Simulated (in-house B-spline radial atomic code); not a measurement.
Settings and results of a run for the mendelevium ion Md²⁺ (with a hole in an inner shell). Method: Dirac-Kohn-Sham B3LYP, spherical fractional occupations, Fermi nucleus of rms radius 5.89206 fm. Calculated with a B-spline radial code for spherical atoms.

In the input, a minus or plus after the letter marks the j = l - 1/2 or j = l + 1/2 subshell.

Command:
```bash
python run_scf.py task.json out
```
Settings (nuclear radius in fm, mass in u):
```
Z                101
configuration    1s2 2s2 2p6 3s2 3p6 3d10 4s2 4p-2 4p+3 4d10 4f14 5s2 5p6 5d10 5f13 6s2 6p6 7s1
hamiltonian      dirac
method           b3lyp
spin_polarised   False
nucleus          fermi
rms_radius       5.89206
atomic_mass      258.09843
speed_of_light   137.035999084
```

Output (hartree, bohr):
```
 radial grid: 80 intervals, B-splines of order 8, outer radius 60 bohr

 iter        energy (Eh)    residual
    1      -35753.322614    2.33e+00
    2      -35755.516304    2.31e-01
    3      -35756.916938    9.98e-02
    4      -35756.988852    3.19e-02
    5      -35756.983189    1.92e-02
    6      -35756.984891    1.81e-02
    7      -35756.996082    1.79e-03
    8      -35756.996180    1.52e-05
    9      -35756.996180    1.62e-06
   10      -35756.996180    6.26e-07

 total energy                    -35756.99618
 kinetic                           46355.3156
 electron-nucleus                 -94585.5086
 Hartree                           13040.0077
 exact exchange                     -109.5833
 exchange-correlation               -457.2276

 first-order corrections (not in the total)
   Gaunt                            59.3136
   retardation                      -6.1620
   frequency dependence             -1.5491
   self-energy                      51.6092
   Uehling                         -15.0532
   Wichmann-Kroll                    0.8817
   recoil                            0.0408

 orbital      occ     eigenvalue          <r>       <r^2>       <1/r>     <1/r^2>       r_max    small
 1s1/2      2.000     -5365.8580    0.0118138 0.000198979     146.367     63616.7    0.006779  1.59e-01
 2s1/2      2.000     -1042.8418    0.0486494  0.00288095     37.8928     11104.8     0.04183  3.82e-02
 2p1/2      2.000     -1010.3194    0.0387742  0.00193456     37.9755     3708.01     0.02891  3.85e-02
 2p3/2      4.000      -783.8617    0.0503035   0.0030881     25.4167     891.033     0.03909  3.12e-02
 3s1/2      2.000      -272.8098     0.127312   0.0187281     13.6147     2674.04      0.1188  1.33e-02
 3p1/2      2.000      -257.5910     0.118804   0.0166217     13.5492     935.747      0.1092  1.33e-02
 3p3/2      4.000      -204.0267      0.13939   0.0226261     10.2111     228.531      0.1291  1.11e-02
 3d3/2      4.000      -180.1560     0.119523    0.016773     10.1128     129.566     0.09852  1.10e-02
 3d5/2      6.000      -169.9516     0.125416   0.0183399     9.51195     111.366      0.1037  1.05e-02
 4s1/2      2.000       -74.5284     0.274008    0.084938     5.85046     758.084      0.2631  5.02e-03
 4p1/2      2.000       -67.4234     0.270651    0.083565     5.74814     263.661       0.258  4.93e-03
 4p3/2      3.000       -52.5760     0.309257    0.108663     4.61184     65.7962      0.2953  4.10e-03
 4d3/2      4.000       -41.4562     0.302307    0.105243     4.44232     36.1274      0.2817  3.88e-03
 4d5/2      6.000       -38.8237      0.31327    0.112783     4.23061      31.155      0.2919  3.70e-03
 4f5/2      6.000       -24.0311      0.29488    0.100818     3.99616     19.2117      0.2428  3.35e-03
 4f7/2      8.000       -23.2928     0.300052    0.104231     3.91713     18.3711      0.2472  3.27e-03
 5s1/2      2.000       -18.0191     0.553563    0.342868     2.67291     213.519       0.532  1.77e-03
 5p1/2      2.000       -15.0112     0.568707    0.363541     2.56477     71.6675      0.5415  1.67e-03
 5p3/2      4.000       -11.1012     0.648969    0.473048     2.12563     18.0524      0.6147  1.35e-03
 5d3/2      4.000        -6.6707     0.705425    0.565387     1.90996     8.92538      0.6473  1.13e-03
 5d5/2      6.000        -6.0842      0.73277    0.610061     1.82264     7.65574      0.6701  1.06e-03
 5f5/2      5.571        -1.1409     0.992871     1.19165     1.33758     3.09075      0.7757  6.09e-04
 5f7/2      7.429        -1.0504      1.02492     1.27556     1.29687     2.88816      0.7919  5.78e-04
 6s1/2      2.000        -3.1400      1.21521     1.65125     1.11382     43.4615        1.11  4.33e-04
 6p1/2      2.000        -2.2053      1.34146     2.02477    0.996446     12.6272       1.195  3.53e-04
 6p3/2      4.000        -1.5764      1.60512     2.90252    0.803945     2.89316       1.408  2.43e-04
 7s1/2      1.000        -0.6578      3.09521     10.6744    0.406346      5.5741       2.768  6.47e-05
```

Cost of the run: 1.6 s on 1 thread of Arm Neoverse V2, on a shared host.

For the Dirac Hamiltonian the kinetic term is c α·p + (β - 1)c².

Caution: exact exchange at fractional occupations of open shells leaves self-interaction of up to several eV.
